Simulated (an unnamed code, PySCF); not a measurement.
Input for the unnamed code:
Unnamed-code input:
```yaml
crystal:
  periodic: [false, false, false]
  atoms:
    - {symbol: Si, position_ang: [-0.00000000, -0.00000000, -0.10010527]}
    - {symbol: H, position_ang: [0.00000000, 0.00000000, 1.40147376]}
basis:
  gaussian:
    orbitals: aug-cc-pVDZ
hamiltonian:
  xc: b3lyp5
total_charge: 1
accuracy: high
```

Problem. Give the equivalent PySCF input.

Solution. One answer among several that fit: 
```python
from pyscf import gto, scf, dft

mol = gto.Mole()
mol.atom = '''
    Si   -0.000000   -0.000000   -0.100105
    H     0.000000    0.000000    1.401474
'''
mol.basis = 'aug-cc-pvdz'
mol.charge = 1
mol.spin = 0
mol.verbose = 4
mol.build()

mf = dft.RKS(mol)
mf.xc = 'b3lyp5'
mf.grids.atom_grid = (99, 590)
mf.grids.prune = None
mf.kernel()
```

Both were run: the unnamed code gave -289.658823 Eh and PySCF -289.658823 Eh, 0.000 mEh apart.
